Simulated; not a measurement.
The numbers below are computed, except where a source is named.
The erbium ion Er28+, 40 electrons, occupied as [Kr] 4d4. Code: a radial shooting solver on a logarithmic mesh with Libxc functionals. Model: non-relativistic Kohn-Sham, TPSS, spin-polarised, spherical densities, point nucleus; open shells are filled with parallel spins first (spin-orbit coupling, left out, can overturn this in heavy ions); meta-GGA in the generalised Kohn-Sham scheme; relativity is left out, which matters for an element this heavy.

Unscreened Slater integrals over Kohn-Sham orbitals (eV). They are taken over the spin-up orbitals. Empty in this configuration: 5s.

| integral | value |
|---|---|
| F0(4d,4d) | 49.595 |
| F2(4d,4d) | 25.484 |
| F4(4d,4d) | 17.364 |
| F0(4d,4p) | 49.284 |
| F2(4d,4p) | 25.476 |
| G1(4d,4p) | 31.482 |
| G3(4d,4p) | 20.248 |
| F0(4d,4s) | 49.293 |
| G2(4d,4s) | 24.344 |
| F0(4d,3d) | 63.807 |
| F2(4d,3d) | 18.150 |
| F4(4d,3d) | 8.9980 |
| G0(4d,3d) | 5.7447 |
| G2(4d,3d) | 7.2526 |
| G4(4d,3d) | 5.7060 |
| F0(4d,5s) | 33.347 |
| G2(4d,5s) | 3.5022 |
| F0(4p,4p) | 49.105 |
| F2(4p,4p) | 25.832 |
| F0(4p,4s) | 49.113 |
| G1(4p,4s) | 33.363 |
| F0(4p,3d) | 62.595 |
| F2(4p,3d) | 17.170 |
| G1(4p,3d) | 5.5460 |
| G3(4p,3d) | 5.5523 |
| F0(4p,5s) | 33.279 |
| G1(4p,5s) | 3.3179 |
| F0(4s,4s) | 49.145 |
| F0(4s,3d) | 62.320 |
| G2(4s,3d) | 5.3552 |
| F0(4s,5s) | 33.278 |
| G0(4s,5s) | 2.4316 |
| F0(3d,3d) | 121.47 |
| F2(3d,3d) | 62.071 |
| F4(3d,3d) | 39.972 |
| F0(3d,5s) | 37.786 |
| G2(3d,5s) | 1.7463 |
| F0(5s,5s) | 27.847 |

Derived for the open shells (J is the average intra-shell exchange parameter used in DFT+U). 4d: Racah B = F2/49 - 5 F4/441 = 0.3232 eV, C = 35 F4/441 = 1.378 eV, C/B = 4.26, F4/F2 = 0.681, J = (F2 + F4)/14 = 3.061 eV.

The calculation behind this took 0.18 s of wall time on one thread (processor not recorded).
